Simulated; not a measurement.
Values are calculated unless marked as measured or tabulated.
Ionisation ladder of silicon, from Si III to Si XIV. Each ion is in the ground configuration listed by NIST, and IE = E(next ion) - E(this ion), with E = 0 for the bare nucleus. Level of theory: scalar-relativistic Kohn-Sham, PBE, spin-polarised, spherical densities, finite nucleus; open shells are filled with parallel spins first; Fermi nuclear charge, rms radius 3.1224 fm (a radial shooting solver on a logarithmic mesh with Libxc functionals).

species  configuration  E (hartree)  IE, Delta-SCF (eV)  -e(HOMO) (eV)     HOMO  <r> HOMO (bohr)  IE, NIST (eV)       kind  error (eV)
Si III        [Ne] 3s2   -288.96448              33.451         28.536       3s             1.95         33.493       exp.      -0.042
Si IV         [Ne] 3s1   -287.73516              45.673         40.402    3s up             1.84         45.142       exp.      +0.531
Si V              [Ne]   -286.05673              167.14         148.55       2p            0.531         166.77       exp.        +0.4
Si VI     [He] 2s2 2p5   -279.91448              205.77         186.13  2p down            0.509         205.28  semi-emp.        +0.5
Si VII    [He] 2s2 2p4   -272.35268              246.03         225.71  2p down            0.489         246.57  semi-emp.        -0.5
Si VIII   [He] 2s2 2p3   -263.31120              304.61         281.36    2p up            0.462         303.59  semi-emp.        +1.0
Si IX     [He] 2s2 2p2   -252.11698              352.36         328.22    2p up            0.446          351.3  semi-emp.        +1.1
Si X      [He] 2s2 2p1   -239.16807              401.32         376.74    2p up            0.431         401.38  semi-emp.        -0.1
Si XI         [He] 2s2   -224.41967              473.91         454.33       2s            0.479         476.27  semi-emp.        -2.4
Si XII        [He] 2s1   -207.00388              524.65         504.65    2s up            0.469         523.42     theory        +1.2
Si XIII           [He]   -187.72319              2436.8         2353.1       1s            0.110         2437.7     theory        -0.9
Si XIV             1s1    -98.17318              2671.4         2584.3    1s up            0.107         2673.2     theory        -1.7

Reference values: NIST Atomic Spectra Database (exp. = measured, semi-emp. = semi-empirical, theory = theoretical value adopted there). The ionisation energy per charge of the ion left behind rises most, in proportion, at Si XIII ([He]), from 43.721 to 187.44 eV. Against the entries that are not theoretical the mean signed error is +0.2 % and the largest +1.2 %. Open shells are spherical and high-spin; term and fine-structure splittings are not resolved.

Timing: 12 timed runs behind this needed 0.03 to 3.9 s of wall time each (median 0.08 s), on one thread (processor not recorded).
